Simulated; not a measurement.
```yaml
crystal:
  periodic: [false, false, false]
  atoms:
    - {symbol: Pt, position_ang: [-2.717264, 1.743087, -0.529832]}
    - {symbol: Pt, position_ang: [0.077915, -1.791055, 1.903037]}
    - {symbol: Pt, position_ang: [2.241376, 2.410774, -0.642024]}
    - {symbol: Pt, position_ang: [0.597587, -1.588520, -2.981286]}
    - {symbol: H, position_ang: [2.764658, 2.821178, 2.184588]}
    - {symbol: H, position_ang: [3.213429, -2.650155, -3.724249]}
    - {symbol: H, position_ang: [-1.327123, -4.234864, 2.618808]}
    - {symbol: H, position_ang: [-5.496888, 1.319305, 0.307146]}
    - {symbol: H, position_ang: [2.664711, 5.202359, 0.216477]}
    - {symbol: H, position_ang: [-4.242069, 0.179870, -2.423260]}
    - {symbol: H, position_ang: [2.223668, -3.411961, 3.070595]}
basis:
  gaussian: {orbitals: def2-TZVP, nuclear_model: gaussian}
magnetization: {spin_polarized: true, initial_magnetization: 1}
hamiltonian: {xc: {name: SPW92}}
scf: {omitted_lower_state_checks: [starts]}
```

```sh
$ dft run in.yaml --threads 4 --pin off --events-out ev --progress --plain --max-ram 4787MiB
```

It prints (some lines left out):

```
Functional definition: SPW92
1892 factors; their error is unknown
mean field evaluation 1: about -13025.8027 eV, gradient 6.9e1 eV
mean field evaluation 2: about -11978.8037 eV, gradient 3.0e2 eV
mean field evaluation 4: about -11962.7872 eV, gradient 2.6e2 eV
mean field evaluation 8: about -13054.0450 eV, gradient 5.2e-1 eV
mean field evaluation 16: about -13054.9619 eV, gradient 1.6e-1 eV
mean field evaluation 32: about -13054.9650 eV, gradient 2.9e-6 eV
mean field -13054.96500226 eV, -479.7611148598 hartree, gradient 3.8e-6 eV, S^2 4.485309; 0 other end points of the search recorded, 0 dependent functions left out
reference -13054.96507659 eV, -479.7611175915 hartree; 40, 39 occupied and 162, 163 virtual orbitals, 1892 factors
Total energy: -13054.96507659 eV, -479.7611175915 hartree
Checks for a lower state left out: starts
```

In this input the coordinates are in bohr but typed as ångström. The run converged. The result belongs to that input, not to the species as meant.

In the def2 sets Pt takes a core potential; there is no spin–orbit coupling. The charge 0 doublet is spin-contaminated (final ⟨S²⟩ up to 4.49, 0.75 for a pure state).

Time and hardware: the calculation behind this (11 atoms in its input) took 16 s (wall time) on 4 threads of Arm Neoverse V1. The host was shared, so the time is rough. The program was a development build.
